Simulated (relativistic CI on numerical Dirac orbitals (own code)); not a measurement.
# Electric-dipole transitions in Pa79+

These numbers are calculated, not measured: Dirac-Coulomb-Breit CI, KLI orbitals optimised for each configuration, model QED (radiative potential, 1s self-energy scaled to tabulated hydrogen-like ionisation energies), unscaled Slater integrals (own radial code, finite nucleus).

Configuration list (outside the closed core [Ne]): 3s2, 3s 3p, 3p2, 3s 3d, 3d2, 3p 3d, 3p 4s, 3d 4s, 3s 4s, 3s 4p, 3s 4d, 3s 4f, 3s 5s, 3s 5p, 4s2, 3s 5d, 3s 5f, 3s 5g, 3s 6s, 3s 6p, 3s 6d. Levels of other configurations are missing.

```tsv
λ vac (Å)	Lower	Upper	A (s⁻¹)	log gf	S velocity/length
1.7995	3s 3p 3P°_2 [5]	3s 5d 3D_3 [66]	1.55e+14	-0.28	0.97
1.8671	3s 3d 3D_1 [9]	3s 5f 3F°_2 [68]	1.87e+14	-0.31	0.98
1.8737	3s 3d 3D_2 [10]	3s 5f 3F°_3 [69]	1.51e+14	-0.25	0.98
1.9235	3s 3d 3D_3 [12]	3s 5f 3F°_4 [70]	2.07e+14	0.02	0.98
1.9293	3s 3d 1D_2 [13]	3s 5f 1F°_3 [71]	1.98e+14	-0.11	0.98
2.1425	3s 3p 3P°_0 [2]	3s 4d 3D_1 [44]	1.41e+14	-0.54	0.98
2.1502	3s 3p 3P°_1 [3]	3s 4d 3D_2 [45]	2.07e+14	-0.14	0.98
2.2643	3s2 1S_0 [1]	3s 4p 3P°_1 [39]	1.15e+14	-0.58	0.99
2.5463	3s 3p 3P°_2 [5]	3s 4d 3D_3 [46]	2.94e+14	0.30	0.98
2.5708	3s 3p 1P°_1 [6]	3s 4d 1D_2 [47]	2.62e+14	0.11	0.99
2.6469	3p2 1D_2 [7]	3s 4f 3F°_3 [49]	1.55e+14	0.06	0.99
2.6676	3s 3d 3D_1 [9]	3s 4f 3F°_2 [48]	5.26e+14	0.45	0.99
2.6795	3s 3d 3D_2 [10]	3s 4f 3F°_3 [49]	4.25e+14	0.51	0.99
2.7721	3s 3d 3D_3 [12]	3s 4f 3F°_4 [50]	6.00e+14	0.79	0.99
2.7807	3s 3d 1D_2 [13]	3s 4f 1F°_3 [51]	5.67e+14	0.66	0.99
2.9782	3s 3p 3P°_2 [5]	3s 4s 3S_1 [36]	1.27e+14	-0.30	0.98
5.6007	3s 4p 3P°_2 [42]	3s 5d 3D_3 [66]	5.56e+13	0.26	1.00
5.7905	3s 4d 3D_2 [45]	3s 5f 3F°_3 [69]	9.92e+13	0.54	1.00
5.7911	3s 4d 3D_1 [44]	3s 5f 3F°_2 [68]	9.00e+13	0.35	1.00
5.9911	3s 4d 1D_2 [47]	3s 5f 1F°_3 [71]	1.01e+14	0.58	1.00
5.9917	3s 4d 3D_3 [46]	3s 5f 3F°_4 [70]	1.06e+14	0.71	1.00
6.1323	3s 4f 3F°_2 [48]	3s 5g 3G_3 [72]	1.65e+14	0.81	1.00
6.1427	3s 4f 3F°_3 [49]	3s 5g 3G_4 [73]	1.70e+14	0.94	1.00
6.2187	3s 4f 3F°_4 [50]	3s 5g 3G_5 [74]	1.76e+14	1.05	1.00
6.2407	3s 4f 1F°_3 [51]	3s 5g 1G_4 [75]	1.70e+14	0.95	1.00
9.5908	3p 3d 3F°_2 [11]	3d2 3F_2 [27]	1.07e+13	-0.13	1.00
9.6087	3s 3p 3P°_1 [3]	3s 3d 3D_2 [10]	2.16e+13	0.18	1.02
9.6289	3s 3p 3P°_0 [2]	3s 3d 3D_1 [9]	7.81e+12	-0.49	1.03
9.7147	3p2 3P_0 [4]	3p 3d 3D°_1 [14]	1.39e+13	-0.23	1.03
9.7277	3p 3d 3F°_3 [16]	3d2 1G_4 [31]	9.33e+12	0.08	1.08
9.7337	3p2 1D_2 [7]	3p 3d 3D°_2 [19]	1.10e+13	-0.11	1.01
9.7572	3s 3p 3P°_2 [5]	3p2 3P_2 [17]	1.37e+13	-0.01	0.99
9.8076	3s 3d 3D_3 [12]	3p 3d 3D°_3 [25]	7.60e+12	-0.12	0.99
9.8222	3s 3p 3P°_0 [2]	3p2 3P_1 [8]	8.41e+12	-0.44	1.00
9.8453	3s 3d 1D_2 [13]	3p 3d 1P°_1 [26]	1.42e+13	-0.21	0.92
9.8616	3s2 1S_0 [1]	3s 3p 1P°_1 [6]	1.86e+13	-0.09	1.01
9.9641	3p 3d 3D°_1 [14]	3d2 3F_2 [27]	9.72e+12	-0.14	1.05
9.9888	3s 3d 3D_1 [9]	3p 3d 3D°_2 [19]	7.12e+12	-0.27	1.00
10.085	3s 3d 3D_2 [10]	3p 3d 3F°_3 [20]	2.14e+13	0.36	1.02
10.111	3s 3d 3D_3 [12]	3p 3d 3F°_4 [23]	1.27e+13	0.24	1.00
10.147	3s 3p 1P°_1 [6]	3p2 3P_2 [17]	1.33e+13	0.01	1.00
10.169	3s 3d 1D_2 [13]	3p 3d 3P°_2 [24]	1.04e+13	-0.10	0.97
24.158	3s 4s 3S_1 [36]	3s 4p 3P°_2 [42]	3.24e+12	0.15	0.98
25.164	3s 3p 3P°_2 [5]	3s 3d 3D_3 [12]	7.22e+11	-0.32	1.06
25.502	3p2 3P_2 [17]	3p 3d 3D°_3 [25]	1.20e+12	-0.09	1.09
```

Terms are leading LS components. Brackets give the number of a level in order of energy, since labels repeat. The list gives strong lines, with weight on those to low levels. Levels whose partners in the same complex of configurations lie outside the list can be far off, and so can their lines. Rates are taken at the computed energies, electric ones in the length gauge. A velocity-to-length ratio far from 1 marks an uncertain rate.

At this charge energies of transitions that change n are usually good to better than 1 %, and those within a shell (Δn = 0) to a few per cent.

From the table, what is the radiative lifetime of 3s 5d 3D_3?

The listed rates from this level add up to about 2.11e+14 s⁻¹, 98 % of its decay; with all channels τ = 4.66e-15 s.

LS names give the leading component of a level, which can be under half, so a name can repeat, a term be missing and a line seem to break the LS rules.

Run time: the run behind this took 1.3 s of wall time on one thread (processor not recorded).
